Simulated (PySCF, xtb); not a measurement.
C₄H₆BF, SMILES FB1C=CCC1. Other conformers were not sampled.

Harmonic wavenumbers (cm⁻¹) from GFN2-xTB in xtb at its own minimum, in rising order: 100, 227, 330, 420, 512, 709, 727, 736, 788, 921, 935, 964, 1048, 1094, 1117, 1121, 1168, 1205, 1275, 1291, 1362, 1440, 1464, 1610, 2947, 2974, 2985, 3007, 3066, 3104.

### Question
What does PySCF with TPSSh-D3(BJ)/def2-SVP give at its own minimum? (An estimate is asked for; the answer gives what the named calculation found.)

### Answer
94, 244, 362, 438, 524, 719, 729, 773, 783, 906, 931, 1001, 1027, 1091, 1119, 1119, 1213, 1214, 1322, 1336, 1412, 1433, 1454, 1617, 3020, 3045, 3054, 3085, 3142, 3197. Paired by order, the mean absolute difference is 30 cm⁻¹ and the zero-point energies are 58.1 and 59.2 kcal/mol.
